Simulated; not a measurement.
Program: an electronic-structure code.

The input (input.yaml):

```yaml
crystal:
  periodic: [false, false, false]
  atoms:
    - { symbol: Si, position_ang: [-0.704892, 1.18505, -0.927374] }
    - { symbol: S, position_ang: [1.284174, 0.496407, -0.50272] }
    - { symbol: Ge, position_ang: [0.812719, -1.17719, 0.902838] }
    - { symbol: H, position_ang: [-1.533558, 0.105167, -1.542295] }
    - { symbol: H, position_ang: [-0.561082, 2.318176, -1.88562] }
    - { symbol: H, position_ang: [-1.3959, 1.656635, 0.311485] }
    - { symbol: H, position_ang: [2.171661, -1.779788, 1.284869] }
    - { symbol: H, position_ang: [-0.071265, -2.220075, 0.196429] }
    - { symbol: H, position_ang: [0.086543, -0.630681, 2.145388] }
basis:
  gaussian: { orbitals: def2-SVP }
hamiltonian:
  xc: pbe0
neb:
  order_check: false
  images: 3
  f_tol: 0.05
  max_iterations: 8
  climbing: true
  final_atoms:
    - { symbol: Si, position_ang: [-0.8186402, 0.97976157, -0.86583959] }
    - { symbol: S, position_ang: [1.09379161, 0.01269113, -0.40530098] }
    - { symbol: Ge, position_ang: [0.16689636, -1.46609478, 1.50801655] }
    - { symbol: H, position_ang: [-1.83245933, -0.06682921, -1.16080276] }
    - { symbol: H, position_ang: [-0.62212047, 1.8821152, -2.03574139] }
    - { symbol: H, position_ang: [-1.13848042, 1.75235078, 0.36154905] }
    - { symbol: H, position_ang: [1.6400888, -2.06827983, 1.60435396] }
    - { symbol: H, position_ang: [1.03332479, -0.85710995, -1.44122876] }
  initial_path: idpp
```

Launched with:

```bash
$ dft run input.yaml --threads 2 --pin off --max-ram 3072MiB --backend cpu --events-out ev --progress --plain --runs-dir out
```

Q: Does this input run?

A: The input was rejected before any iteration.

```
Error: invalid value for `neb.final_atoms`: lists 8 atoms but crystal.atoms has 9 — the final endpoint must contain the same atoms in the same order
```

The PBE0/def2-SVP path search behind this (9 atoms in its input) lasted 0.03 s of wall time on 2 threads of Arm Neoverse N1. The host was shared, so the time is rough. The program was a development build.
